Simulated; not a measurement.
Results of a calculation; reference values are marked as such.
Task: Po33+, configuration [Kr] 4d10 4f5. Code: a radial shooting solver on a logarithmic mesh with Libxc functionals. Model: scalar-relativistic Kohn-Sham, PBE, spin-polarised, spherical densities, finite nucleus; open shells are filled with parallel spins first (spin-orbit coupling, left out, can overturn this in heavy ions); Fermi nuclear charge, rms radius 5.5628 fm. Some entries of the table are withheld. Estimate them.

| orbital | occ. | eigenvalue (eV) | r(max) (bohr) |
|---|---|---|---|
| 1s down | 1 | -94416.82 | 0.009481 |
| 1s up | 1 | -94416.80 | 0.009481 |
| 2s up | 1 | -18029.98 | 0.05526 |
| 2s down | 1 | -18029.74 | 0.05526 |
| 2p up | 3 | -15562.90 | 0.04622 |
| 2p down | 3 | -15562.71 | 0.04622 |
| 3s up | 1 | -5282.855 | 0.1557 |
| 3s down | 1 | -5276.062 | 0.1556 |
| 3p up | 3 | -4579.016 | 0.1563 |
| 3p down | 3 | -4572.026 | 0.1562 |
| 3d up | 5 | -3884.908 | 0.1274 |
| 3d down | 5 | -3879.573 | 0.1273 |
| 4s up | 1 | -2060.018 | 0.3421 |
| 4s down | 1 | -2050.251 | 0.3423 |
| 4p up | 3 | -1816.097 | 0.3587 |
| 4p down | 3 | -1806.919 | 0.3589 |
| 4d up | 5 | (1) | 0.3578 |
| 4d down | 5 | (2) | 0.3582 |
| 4f up | 5 | -1269.803 | 0.3048 |
| 4f down | 0 | -1259.252 | 0.3057 |
| 5s up | 0 | -1064.982 | 0.6548 |
| 5s down | 0 | -1060.551 | 0.6564 |
| 5p up | 0 | (3) | 0.6956 |
| 5p down | 0 | (4) | 0.6973 |

Result: 
(1) 4d up eigenvalue (eV): -1548.176
(2) 4d down eigenvalue (eV): -1539.041
(3) 5p up eigenvalue (eV): -966.3432
(4) 5p down eigenvalue (eV): -962.3486

Run time: the calculation behind this took 0.22 s on one thread (processor not recorded).
